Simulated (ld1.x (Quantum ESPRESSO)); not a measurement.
**Configuration tests for cobalt (TM)**

cobalt, norm-conserving Troullier–Martins (Kleinman–Bylander form), made with ld1.x (Quantum ESPRESSO) 7.5 (PBE, scalar-relativistic). Core [Ar], reference 3d7 4s2 4p0. Waves: 4s (bound): rc 2.25 bohr; 4p (bound, empty): rc 3.20 bohr; 3d (bound): rc 1.45 bohr. Local part: all-electron potential smoothed inside 1.10 bohr (lloc = -2). Core correction: none.

Energies are relative to the spin-unpolarised reference configuration 3d7 4s2 4p0; without spin polarisation the order of configurations can differ from experiment.

```json
{"valence configuration": "3d7 4s1 4p0", "charge": "+1", "ΔE all-electron (eV)": "9.030", "error AE − PS (meV)": "+3.4"}
{"valence configuration": "3d7 4s0 4p0", "charge": "+2", "ΔE all-electron (eV)": "25.816", "error AE − PS (meV)": "+71"}
{"valence configuration": "3d6 4s0 4p0", "charge": "+3", "ΔE all-electron (eV)": "61.686", "error AE − PS (meV)": "+161"}
{"valence configuration": "3d8 4s0 4p0", "charge": "+1", "ΔE all-electron (eV)": "6.471", "error AE − PS (meV)": "-139"}
{"valence configuration": "3d8 4s1 4p0", "charge": "0", "ΔE all-electron (eV)": "-1.203", "error AE − PS (meV)": "-101"}
{"valence configuration": "3d5 4s0 4p0", "charge": "+4", "ΔE all-electron (eV)": "117.038", "error AE − PS (meV)": "-147"}
{"valence configuration": "3d7.5 4s1.5 4p0", "charge": "0", "ΔE all-electron (eV)": "-0.961", "error AE − PS (meV)": "-32"}
```

Levels in the configuration 3d7.5 4s1.5 4p0:

```json
{"level": "3d", "all-electron (eV)": "-6.044", "pseudo (eV)": "-5.944"}
{"level": "4s", "all-electron (eV)": "-4.890", "pseudo (eV)": "-4.904"}
```

Note: ghost state, extra bound levels that the all-electron valence spectrum of the same l lacks: s at -22.2 eV. A true bound ghost makes a file unfit for plane-wave use.

The run behind this took 3 s (wall time) on one thread (processor not recorded).
